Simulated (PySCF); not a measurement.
## Continuum solvent and chemical shifts

Structure with atom numbers: `[CH2:1]=[CH:2][N:3]1[CH:4]=[CH:5][CH2:6][CH2:7][C@@H:8]1[CH2:9][F:10]`. Hydrogens are named by the atom that carries them. Ha(C6), Ha(C7) are cis to C9 on the ring; Ha(C1) is cis to N3; Ha(C9) is pro-R; Hb(C9) is pro-S; Hb(C6), Hb(C7) are trans to C9 on the ring; Hb(C1) is trans to N3.

GIAO PBE0/pcSseg-1 in PySCF 2.14 on one PBE0-D3(BJ)/def2-SVP conformer, non-relativistic, equivalent nuclei averaged. Solvents enter as an IEF-PCM continuum (tetrahydrofuran with ε = 7.4, acetonitrile with ε = 35.7) around the gas-phase geometry. Shifts are referred to TMS, CFCl3 computed in the same medium.

In tetrahydrofuran, δ in ppm: C2 145.5, C4 130.6, C5 108.1, C1 82.6, C9 79.7, C8 58.1, C7 22.9, C6 21.1, F10 -257.3, H(C4) 6.54, H(C2) 5.96, H(C5) 4.93, Ha(C9) 4.36, Hb(C9) 4.28. Dipole moment 0.24 D.

Question: How does each δ change in the more polar medium?

Answer: 
| atoms | environment | Δδ, acetonitrile |
| --- | --- | --- |
| C2 | alkene carbon bearing nitrogen | +0.6 |
| C4 | alkene carbon bearing nitrogen | +0.2 |
| C5 | β carbon of an enol-ether or enamine type C=C | +0.4 |
| C1 | β carbon of an enol-ether or enamine type C=C | -0.4 |
| C9 | sp3 CH2 bonded to F | +0.3 |
| C8 | sp3 CH bonded to N | 0.0 |
| C7 | sp3 CH2 in a ring | +0.2 |
| C6 | allylic sp3 CH2 | +0.1 |
| F10 | fluorine on an sp3 carbon | -0.4 |
| H(C4) | hydrogen on an alkene carbon bearing nitrogen | +0.03 |
| H(C2) | hydrogen on an alkene carbon bearing nitrogen | +0.07 |
| H(C5) | hydrogen on a β carbon of an enol-ether or enamine type C=C | +0.03 |
| Ha(C9) | hydrogen on an sp3 CH2 bonded to F | +0.01 |
| Hb(C9) | hydrogen on an sp3 CH2 bonded to F | +0.04 |

Changes are relative to tetrahydrofuran. The dipole moment becomes 0.21 D in acetonitrile.

Question: Which nuclei move most (in ppm), and what does the model miss?

Answer: C2 (alkene carbon bearing nitrogen, +0.6 ppm) in acetonitrile. A continuum only polarises the solute; specific hydrogen bonds, the anisotropy of aromatic solvents and changes of geometry or conformer are outside it.

Cost: of two timed runs behind this (PBE0/pcSseg-1 NMR shielding; inputs of 22 atoms), the shorter took 81 s of wall time and the longer 82 s, on one thread (processor not recorded).
